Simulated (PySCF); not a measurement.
Compound: C5H8Ge.
SMILES with atom numbers: `[CH2:1]=[C:2]=[C:3]=[CH:4][CH2:5][GeH3:6]` (hydrogens: H7, H8 on C1; H9 on C4; H10, H11 on C5; H12, H13, H14 on Ge6)

Geometry (GFN2-xTB, Å), atoms numbered from 1 in this order:
```xyz
14
C5H8Ge angstrom
C      3.4833    0.5443   -0.6357
C      2.3136    0.2515   -0.1281
C      1.1951   -0.0230    0.3773
C      0.0272   -0.3382    0.8882
C     -1.0869   -0.9517    0.1152
Ge    -2.5761    0.3407   -0.1260
H      4.2607    0.9943   -0.0389
H      3.7143    0.3448   -1.6700
H     -0.1718   -0.1320    1.9347
H     -0.7391   -1.2848   -0.8635
H     -1.4776   -1.8197    0.6531
H     -2.1431    1.5212   -0.9319
H     -3.0589    0.8514    1.1950
H     -3.7415   -0.2992   -0.8164
```

Method used: TDDFT PBE0/def2-SVPD, vertical, gas phase, core orbitals frozen in the response (PySCF). The PBE0/def2-SVPD calculation is non-relativistic and has no spin–orbit coupling, an omission that weighs most on germanium.

Computed states:

```
state  E (eV)       f
   S1    4.21  0.0031
   S2    5.00   0.657
   S3    5.48  0.0012
   S4    6.21  0.0014
   S5    6.53   0.049
   S6    6.79   0.031
   S7    6.84   0.193
   S8    6.94   0.019
```

Each state is given a Gaussian of 0.25 eV full width at half maximum, with ε(max) = 2.175×10⁸ f / Δν̃ (Δν̃ the width in cm⁻¹). The width is an assumption, not a result. The curve ends short of the highest state used, and states not computed would add to its high-energy end.

**Question.** Give the broadened spectrum and its maxima.

**Answer.** 
```tsv
E (eV)	ε (L mol⁻¹ cm⁻¹)
3.84	1
3.88	3
3.93	10
3.97	26
4.02	67
4.06	122
4.11	214
4.15	285
4.20	335
4.25	315
4.29	255
4.34	161
4.38	95
4.43	40
4.47	17
4.52	7
4.56	13
4.61	76
4.65	284
4.70	1213
4.75	4161
4.79	9506
4.84	21869
4.88	36301
4.93	56020
4.97	67565
5.02	69944
5.06	61294
5.11	42565
5.15	27103
5.20	12630
5.25	4725
5.29	1853
5.34	514
5.38	216
5.43	141
5.47	136
5.52	122
5.56	97
5.61	60
5.65	35
5.70	14
5.75	5
5.79	2
5.84	1
5.88	1
5.93	5
5.97	13
6.02	33
6.06	60
6.11	105
6.15	144
6.20	201
6.24	285
6.29	556
6.34	1201
```

Maxima: 294 nm (4.21 eV), ε about 340, made up of S1 (100%); 248 nm (5.00 eV), ε about 71000, made up of S2 (100%) (ε in L mol⁻¹ cm⁻¹; maxima over ε = 5, shares over 10%). At its high-energy end, 6.34 eV, the curve is still rising (ε about 1200, from S5).

**Question.** Coming from long wavelengths, where does ε first pass 100 L mol⁻¹ cm⁻¹?

**Answer.** At about 306 nm (4.05 eV), 0.16 eV below S1.

**Question.** On this curve, what absorbance would a 10⁻⁴ mol/L sample give at 308 nm over a 1 cm path?

**Answer.** 308 nm is 4.025 eV, where ε is about 73 L mol⁻¹ cm⁻¹, so A = ε c l ≈ 0.0073 (Beer–Lambert, with the gas-phase spectrum and the assumed width).

**Question.** What would ε be at 5.00 eV, the highest of these maxima, with half the width (0.125 eV)?

**Answer.** About 142000 L mol⁻¹ cm⁻¹ against 70900, a factor of about 2.00; a lone state at its own centre would give exactly 2.

Time: 39 s wall; peak memory 0.86 GiB. Hardware: Arm Neoverse V2, one thread, shared host.

One conformer stands for the species.
